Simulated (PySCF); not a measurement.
Intended: C₂H₆In, charge +1, singlet, at a GFN2-xTB geometry (such geometries of metal compounds can be far from the true shape) (core potentials on In), MN15/def2-SV(P) in PySCF.

Here is a job for PySCF.
```python
from pyscf import gto, scf, dft

mol = gto.M(
    atom='''
In    0.000000    0.000000    0.000000
C     1.767999    0.264584   -1.433558
H     2.412420   -0.605902   -1.305081
H     2.270644    1.189597   -1.148548
H     1.353102    0.319627   -2.440713
C    -1.767999   -0.264584    1.433558
H    -2.257624   -1.200722    1.162551
H    -2.423557    0.595054    1.289344
H    -1.354984   -0.297654    2.442446
''',
    basis='def2-sv(p)',
    ecp={'In': 'def2-sv(p)'},
    charge=1,
    spin=1,
    verbose=5,
)

mf = dft.RKS(mol)
mf.xc = 'mn15'
mf.kernel()
mf.analyze()
```

What the program printed (banner, timings and long lists left out):

```
Traceback (most recent call last):
  File "input.py", line 3, in <module>
  File "site-packages/pyscf/gto/mole.py", line 119, in M
  File "site-packages/pyscf/gto/mole.py", line 2604, in build
  File "site-packages/pyscf/gto/mole.py", line 2392, in nelec
RuntimeError: Electron number 38 and spin 1 are not consistent
Note mol.spin = 2S = Nalpha - Nbeta, not 2S+1
```

### Question
Find the mistake and give the fix.

### Answer
spin was given the multiplicity 2S+1, but PySCF reads 2S. The program stops before any SCF cycle: `RuntimeError: Electron number 38 and spin 1 are not consistent`. Mend: spin=0.
```diff
     charge=1,
-    spin=1,
+    spin=0,
 )
```
The mended run converges to -269.06362 Eh.
